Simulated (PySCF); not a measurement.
Two species compared at the same levels of theory.

First species: C4H12P2.
InChI=1S/C4H12P2/c1-4(2)6(3)5/h4H,5H2,1-3H3

Second species: C5H8NP.
Numbering: `[CH3:1][c:2]1[cH:3][n:4]([CH3:5])[cH:6][p:7]1` (hydrogens: H8, H9, H10 on C1; H11 on C3; H12, H13, H14 on C5; H15 on C6)

Levels: B3LYP/def2-SVPD for dipole moment, HOMO energy, LUMO energy, HOMO–LUMO gap, static isotropic polarisability and electronic spatial extent ⟨r²⟩ about the centre of nuclear charge; TDDFT B3LYP/def2-SVPD for lowest singlet excitation; TDA B3LYP/def2-SVPD for lowest triplet excitation (Tamm–Dancoff); GFN2-xTB for rotational constant A and rotational constant C. Geometries: GFN2-xTB. All species are isolated and taken at one optimised geometry, non-relativistic unless stated. Electronic properties by PySCF.

Dipoles, sizes and rotational constants follow the conformer. The torsions of the flexible species, by atom-mapped SMILES:
- `[CH3:1][CH:2]([CH3:3])[P:4]([CH3:5])[PH2:6]`: C1–C2–P4–C5 163°, H–P6–P4–C2 -98°, H–P6–P4–C2 170°

Values for the first species:

- Dipole moment: 0.88 D
- HOMO energy: -6.06 eV
- LUMO energy: -0.03 eV
- HOMO–LUMO gap: 6.03 eV
- Lowest singlet excitation: 5.31 eV
- Lowest triplet excitation (Tamm–Dancoff): 4.36 eV
- Static isotropic polarisability: 104.7 au
- Electronic spatial extent ⟨r²⟩ about the centre of nuclear charge: 1061 bohr²
- Rotational constant A: 2.938 GHz
- Rotational constant C: 1.219 GHz

Problem. Estimate the same properties for the second species, and the change in each.

Solution. 
```csv
property,first,second,second less first
dipole moment,0.88 D,3.56 D,+2.68 D
HOMO energy,-6.06 eV,-5.93 eV,+0.13 eV
LUMO energy,-0.03 eV,-0.27 eV,-0.24 eV
HOMO–LUMO gap,6.03 eV,5.66 eV,-0.37 eV
lowest singlet excitation,5.31 eV,5.33 eV,+0.02 eV
lowest triplet excitation (Tamm–Dancoff),4.36 eV,3.60 eV,-0.76 eV
static isotropic polarisability,104.7 au,91.4 au,-13.3 au
electronic spatial extent ⟨r²⟩ about the centre of nuclear charge,1061 bohr²,931 bohr²,-130 bohr²
rotational constant A,2.938 GHz,3.997 GHz,+1.059 GHz
rotational constant C,1.219 GHz,1.303 GHz,+0.084 GHz
```

On the first: The polarisability is 15.52 Å³ as a volume (1 au = 0.148185 Å³), or 1.59 au for each of the 66 electrons. The vertical singlet–triplet gap S1 − T1 is 0.95 eV (TDDFT singlet less Tamm–Dancoff triplet; S1: HOMO→LUMO, weight 0.95; T1: HOMO→LUMO, weight 0.86).

On the second: S1 lies 0.33 eV below the HOMO–LUMO gap; its leading configuration is HOMO−1→LUMO, weight 0.67. The vertical singlet–triplet gap S1 − T1 is 1.73 eV (TDDFT singlet less Tamm–Dancoff triplet; S1: HOMO−1→LUMO, weight 0.67; T1: HOMO→LUMO, weight 0.97). GFN2-xTB frequencies show an imaginary mode (26i cm⁻¹), so this geometry is no minimum at that level.

Cost: of two timed runs behind this (TDDFT B3LYP/def2-SVPD; inputs of 15 to 18 atoms), the shorter needed 37 s of wall time and the longer 41 s, on one thread of Arm Neoverse V1 or Arm Neoverse V2. The hosts were shared with other jobs.
